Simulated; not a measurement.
The numbers below are computed, except where a source is named.
All-electron atom: Pd2+ in [Ar] 3d10 4s2 4p5 4d8 5s1 (not the ground configuration). Code: a radial shooting solver on a logarithmic mesh with Libxc functionals. Model: Dirac Kohn-Sham, PW91, spin-unpolarised, spherical densities, finite nucleus; open shells fill j = l - 1/2 first; Fermi nuclear charge, rms radius 4.5318 fm.

Spin-orbit splittings of the eigenvalues, e(l+1/2) - e(l-1/2), with zeta = 2 splitting/(2l+1) and mean radii in bohr:

| shell | occ. | splitting (eV) | zeta (eV) | <r> j=l-1/2 | <r> j=l+1/2 |
|---|---|---|---|---|---|
| 2p | 6 | 159.5 | 106.3 | 0.1171 | 0.1221 |
| 3p | 6 | 27.81 | 18.54 | 0.3711 | 0.3819 |
| 3d | 10 | 5.547 | 2.219 | 0.3554 | 0.3589 |
| 4p | 5 | 4.643 | 3.096 | 1.001 | 1.030 |
| 4d | 8 | 0.5787 | 0.2315 | 1.304 | 1.318 |
| 5p | 0 | 0.4717 | 0.3145 | 2.967 | 3.045 |

The calculation behind this took 0.18 s (wall time) on one thread (processor not recorded).
